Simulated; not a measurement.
Reactions of BBrClH, SMILES `ClBBr`.

Calculated with an electronic-structure code (gas phase, PBE0-D4/def2-TZVP geometries, no zero-point term in ΔE). CCSD(T)/CBS is the MP2 limit (def2-TZVPP, def2-QZVPP) plus CCSD(T) − MP2 in def2-TZVPP, frozen cores. This one scheme is used for every species, atoms too. DFT in def2-TZVPP. Open shells (•) are unrestricted, without spin–orbit coupling. Spin–orbit coupling would lower the free atoms: a little for B, Cl; clearly for Br. For Br outer-core shells are correlated without core-valence functions, so the limit isn't a true one: a few kJ/mol of doubt a bond, and 10 to 20 or more in all where bonds break to atoms. Scalar relativity is left out up to krypton. One conformer a species, not always the lowest.

```tsv
reaction	CCSD(T)/CBS(def2) (kJ/mol)
`ClBBr` + H₂ → `BBr` + HCl	?
`ClBBr` + `OC(F)(F)F` → `FC(F)(F)OBCl` + HBr	-37
`ClBBr` + `O[SiH2][SiH3]` → `[SiH3][SiH2]OBCl` + HBr	-62
`ClBBr` + NH₃ → `NBBr` + HCl	-50
`ClBBr` → `Cl[B]Br`• + H•	?
`ClBBr` + CH₃NH₂ → `CNBBr` + HCl	-64
`ClBBr` → B• + Br• + Cl• + H•	1250
`ClBBr` + H–F → `FBBr` + HCl	-50
`ClBBr` + `CCNC` → `CCN(C)BCl` + HBr	?
`ClBBr` + CH₃OH → `COBBr` + HCl	-59
```

Q: Fill in the missing values. (Estimate.)

A: Computed: `ClBBr` + H₂ → `BBr` + HCl: +68.9 kJ/mol; `ClBBr` → `Cl[B]Br`• + H•: +459.1 kJ/mol; `ClBBr` + `CCNC` → `CCN(C)BCl` + HBr: -72.2 kJ/mol.

Largest T1 diagnostic: 0.014, for B•.

Wall times of runs on species here (2 to 15 atoms): PBE0-D4/def2-TZVPP single point (20 runs), 0.05 to 20 s each on 2 to 4 threads, plus one NVIDIA H100 GPU for one of the runs; PBE0-D4/def2-TZVP vibrational analysis (17 runs), 0.15 s to 2 min each on 2 to 4 threads. They ran on various AMD EPYC, Arm Neoverse and Intel Xeon processors (where recorded). Some hosts and some GPUs were shared, so the times are rough. The program was a development build.
